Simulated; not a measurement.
Ra75+, configuration [Ne] 3s2 3p1.

Method: non-relativistic Kohn-Sham, PBE, spin-polarised, spherical densities, point nucleus; open shells are filled with parallel spins first (spin-orbit coupling, left out, can overturn this in heavy ions); relativity is left out, which matters for an element this heavy; computed with a radial shooting solver on a logarithmic mesh with Libxc functionals.

Energy parts (eV):
| part | energy |
|---|---|
| total | -429409.81 |
| kinetic | 429394.73 |
| electron-nucleus | -885264.31 |
| Hartree | 30891.16 |
| exchange-correlation | -4431.40 |

Orbitals (lengths in bohr, moments of r in powers of bohr; r(90%) holds 90 % of the orbital's charge):
orbital  occ.  eigenvalue (eV)  r(90%)  <1/r>      <r>      <r^2>
1s up       1        -98428.63  0.0305  87.47  0.01718  0.0003943
1s down     1        -98424.14  0.0305  87.48  0.01718  0.0003942
2s up       1        -22212.90   0.109  20.99  0.07108   0.005905
2s down     1        -22209.02   0.108  21.00  0.07106   0.005902
2p up       3        -21769.87  0.0963  20.98  0.05991   0.004327
2p down     3        -21764.79  0.0963  20.98  0.05991   0.004326
3s up       1        -9376.324   0.238  8.982   0.1653    0.03101
3s down     1        -9358.577   0.239  8.976   0.1653    0.03104
3p up       1        -9211.251   0.229  8.937   0.1553    0.02776
3p down     0        -9193.364   0.229  8.936   0.1553    0.02778

The highest occupied level is 3p up at -9211.3 eV. For comparison, the ionisation energy in NIST's Atomic Spectra Database is 10360 eV (theoretical). In exact Kohn-Sham theory the highest level is minus the ionisation energy, but local and semilocal functionals leave it too shallow, through self-interaction and a potential that decays too fast; potentials with the right tail come closer. The spin density at the nucleus is -7.41 e/bohr^3 (1s -12.82, 2s -3.31, 3s 8.72). Spin moment in Bohr magnetons: 1.

Cost: the calculation behind this needed 0.08 s (wall time) on one thread (processor not recorded).
